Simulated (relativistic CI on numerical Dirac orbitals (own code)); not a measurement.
# Mt⁸²⁺: q coefficients and field-shift factors

Calculated at this level of theory: Dirac-Coulomb-Breit CI, KLI orbitals optimised for each configuration, derivatives by finite differences, unscaled Slater integrals, QED left out (own radial code, finite nucleus).

CI space (outside the closed core [Ne]): 3s2.3p6.3d9, 3s2.3p5.3d10, 3s.3p6.3d10, 3s2.3p6.3d8.4s, 3s2.3p6.3d8.4p, 3s2.3p6.3d8.4d, 3s2.3p4.3d10.4s, 3s2.3p5.3d9.4s. Levels of other configurations are missing.

With x = (α/α₀)² − 1 an excitation energy changes as ω = ω₀ + qx; K = 2q/ω₀ is the relative enhancement. Terms are leading LS components, so labels can repeat. The field-shift factor is F = δν/δ⟨r²⟩ for the transition from the lowest level.

Lowest level 3s2.3p6.3d9 2D_5/2.

```csv
Level,ω₀ (cm⁻¹),q (cm⁻¹),F (GHz/fm²)
3s2.3p6.3d9 2D_3/2,3381964,3.531e+06,782
3s2.3p5.3d10 2P°_3/2,8696861,4.091e+06,1510
3s2.3p5.3d10 2P°_1/2,27618777,3.651e+07,-47400
3s2.3p6.3d8.4s 4F_9/2,30919458,-1.447e+07,92200
3s2.3p6.3d8.4s 2F_7/2,30967590,-1.444e+07,92000
3s2.3p6.3d8.4s 2D_5/2,31059808,-1.444e+07,92200
3s2.3p6.3d8.4s 2D_3/2,31085737,-1.442e+07,92100
3s2.3p6.3d8.4s 2S_1/2,31343632,7.837e+06,35000
3s.3p6.3d10 2S_1/2,31450608,1.513e+07,-188000
3s2.3p6.3d8.4p 4D°_7/2,32522717,-1.406e+07,21200
3s2.3p6.3d8.4p 2G°_9/2,32540345,-1.406e+07,21100
3s2.3p6.3d8.4p 2P°_3/2,32660304,-1.404e+07,21200
3s2.3p6.3d8.4p 2F°_5/2,32670013,-1.404e+07,21200
3s2.3p6.3d8.4p 2P°_1/2,32968576,-1.4e+07,21200
3s2.3p6.3d8.4s 4F_7/2,34303248,-1.09e+07,93000
3s2.3p6.3d8.4s 4F_5/2,34319522,-1.089e+07,92900
3s2.3p6.3d8.4s 4P_5/2,34437387,-1.089e+07,92900
3s2.3p6.3d8.4s 4P_3/2,34452254,-1.088e+07,92900
3s2.3p6.3d8.4s 2G_9/2,34481428,-1.093e+07,93000
3s2.3p6.3d8.4s 2G_7/2,34498137,-1.091e+07,92900
3s2.3p6.3d8.4s 4P_3/2,34520699,-1.086e+07,92900
3s2.3p6.3d8.4s 2P_1/2,34551741,-1.085e+07,92900
3s2.3p6.3d8.4p 4G°_7/2,35901815,-1.051e+07,21900
```

At this charge energies of transitions that change n are usually good to better than 1 %, and those within a shell (Δn = 0) to a few per cent.

Question: Which transition from the lowest level has the largest |K|?

Answer: 3s2.3p5.3d10 2P°_1/2 at 27618777 cm⁻¹, K = 2.64.
